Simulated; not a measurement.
Reactions of CH$_{6}$F$_{2}$Si$_{2}$, SMILES `C[Si](F)(F)[SiH3]`.

Program: an electronic-structure code. Geometries: PBE0-D4/def2-TZVP. ΔE: electronic, gas phase. CCSD(T)/CBS adds triple-zeta CCSD(T) − MP2 to the extrapolated MP2 energy (def2 sets, frozen cores). This one scheme is used for every species. Functionals use def2-TZVPP. Elements past krypton have def2 core potentials. For Ge, In, Se outer-core shells are correlated without core-valence functions, which leaves a few kJ/mol of doubt a bond. Scalar relativity is left out up to krypton. One conformer a species, not always the lowest.

```
                                                                                 reaction  CCSD/CBS(def2) (kcal/mol)  ωB97X-V (kcal/mol)  PBE-D4 (kcal/mol)  MP2/CBS(def2) (kcal/mol)
                  `C[Si](F)(F)[SiH3]` + `C[Si](C)(C)C` → `C[Si](C)(C)C[Si](C)(F)F` + SiH₄                       -8.5                -8.3               -5.5                     -10.1
                      `C[Si](F)(F)[SiH3]` + `O=C[SeH]` → `C[Si](F)(F)C=O` + `[SiH3][SeH]`                      -14.3               -11.8               -5.3                     -14.0
`C[Si](F)(F)[SiH3]` + `CN([SiH2]O)[SiH2]Cl` → `C[Si](O)(F)[SiH3]` + `CN([SiH2]F)[SiH2]Cl`                       -1.8                -1.4               -1.0                      -1.8
`C[Si](F)(F)[SiH3]` + `[CH3][GeH]([SH])[Cl]` → `C[S][GeH]([CH3])[Cl]` + `F[SiH](F)[SiH3]`                       18.0                18.0               18.1                      17.6
                          `C[Si](F)(F)[SiH3]` + `BC#CBO` → `B[Si](F)(F)[SiH3]` + `CC#CBO`                       28.9                28.5               29.2                      30.1
                     `C[Si](F)(F)[SiH3]` + `NC(O)(F)F` → `NC(F)(F)O[SiH3]` + `C[SiH](F)F`                      -23.7               -22.2              -16.5                     -25.3
                     `C[Si](F)(F)[SiH3]` + `CO[SiH2]N` → `C[SiH](F)F` + `N[SiH2]OC[SiH3]`                        1.5                 2.5                5.1                       0.4
                                       `C[Si](F)(F)[SiH3]` + H₂ → `C[SiH](F)[SiH3]` + H–F                       31.7                32.6               31.1                      32.8
            `C[Si](F)(F)[SiH3]` + `NC[SiH](Cl)Cl` → `F[Si](F)([SiH3])Cl` + `C[SiH](Cl)CN`                       -0.7                -0.4                0.6                      -0.6
      `C[Si](F)(F)[SiH3]` + `[F][In]([F])[SeH]` → `F[SiH](F)[SiH3]` + `C[Se][In]([F])[F]`                       15.4                15.8               15.3                      14.8
```

Q: Give the CCSD(T)/CBS values in the same order. (An estimate is asked.)

A: the program gave: -8.7, -13.1, -1.7, 17.9, 29.4, -23.1, 1.7, 32.0, -0.5, 15.2 kcal/mol.

Largest T1 diagnostic: 0.016, for `BC#CBO`.

Wall times of runs on species here (2 to 23 atoms): PBE-D4/def2-TZVPP single point (29 runs), 0.1 to 7.5 s each on 2 to 6 threads, plus one NVIDIA H100 GPU for 5 of the runs; wB97X-V/def2-TZVPP single point (29 runs), 0.15 to 11 s each on 2 to 6 threads, plus one NVIDIA H100 GPU for 5 of the runs; PBE0-D4/def2-TZVP relaxation (29 runs), 0.15 s to 2.9 min each on 2 to 6 threads, plus one NVIDIA H100 GPU for 7 of the runs; PBE0-D4/def2-TZVP vibrational analysis (19 runs), 0.15 s to 3.1 min each on 2 to 4 threads, plus one NVIDIA H100 GPU for 2 of the runs. They ran on various AMD EPYC, Arm Neoverse and Intel Xeon processors (where recorded). Some hosts and some GPUs were shared, so the times are rough. The program was a development build.
